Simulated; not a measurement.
The numbers below are computed, except where a source is named.
Cf87+, configuration [Ne] 3s1.

Level of theory: non-relativistic Kohn-Sham, PBE, spin-polarised, spherical densities, point nucleus; open shells are filled with parallel spins first (spin-orbit coupling, left out, can overturn this in heavy ions); relativity is left out, which matters for an element this heavy (a radial shooting solver on a logarithmic mesh with Libxc functionals).

Energy parts (hartree):
| part | energy |
|---|---|
| total | -18814.5344 |
| kinetic | 18814.0693 |
| electron-nucleus | -38537.2378 |
| Hartree | 1078.8210 |
| exchange-correlation | -170.1869 |

Orbitals (lengths in bohr, moments of r in powers of bohr; <r^-3> diverges for s and p1/2; r(90%) holds 90 % of the orbital's charge):
[
 {"orbital": "1s up", "occ.": "1", "eigenvalue (hartree)": "-4535.665", "<r^-3>": "-", "r(90%)": "0.0274", "<1/r>": "97.48"},
 {"orbital": "1s down", "occ.": "1", "eigenvalue (hartree)": "-4535.482", "<r^-3>": "-", "r(90%)": "0.0274", "<1/r>": "97.48"},
 {"orbital": "2s up", "occ.": "1", "eigenvalue (hartree)": "-1046.623", "<r^-3>": "-", "r(90%)": "0.0968", "<1/r>": "23.53"},
 {"orbital": "2s down", "occ.": "1", "eigenvalue (hartree)": "-1046.374", "<r^-3>": "-", "r(90%)": "0.0968", "<1/r>": "23.53"},
 {"orbital": "2p up", "occ.": "3", "eigenvalue (hartree)": "-1028.824", "<r^-3>": "35260", "r(90%)": "0.0858", "<1/r>": "23.51"},
 {"orbital": "2p down", "occ.": "3", "eigenvalue (hartree)": "-1028.617", "<r^-3>": "35270", "r(90%)": "0.0857", "<1/r>": "23.51"},
 {"orbital": "3s up", "occ.": "1", "eigenvalue (hartree)": "-449.3147", "<r^-3>": "-", "r(90%)": "0.211", "<1/r>": "10.16"},
 {"orbital": "3s down", "occ.": "0", "eigenvalue (hartree)": "-448.1153", "<r^-3>": "-", "r(90%)": "0.211", "<1/r>": "10.17"},
 {"orbital": "3p up", "occ.": "0", "eigenvalue (hartree)": "-442.8804", "<r^-3>": "9787", "r(90%)": "0.202", "<1/r>": "10.12"},
 {"orbital": "3p down", "occ.": "0", "eigenvalue (hartree)": "-441.7876", "<r^-3>": "9822", "r(90%)": "0.202", "<1/r>": "10.13"},
 {"orbital": "4s up", "occ.": "0", "eigenvalue (hartree)": "-248.4872", "<r^-3>": "-", "r(90%)": "0.369", "<1/r>": "5.652"}
]

The highest occupied level is 3s up at -12226.5 eV. Summed over all electrons, <r^2> = 0.05500 bohr^2, which gives a Langevin (diamagnetic) susceptibility term of -0.0436 x 10^-6 cm^3/mol. The electron density at the nucleus is 6.717e+05 e/bohr^3. The density falls to 0.001 e/bohr^3 at r = 0.41 bohr. The spin density at the nucleus is 9657 e/bohr^3 (1s 17, 2s -6, 3s 9646).

The calculation behind this took 0.09 s of wall time on one thread (processor not recorded).
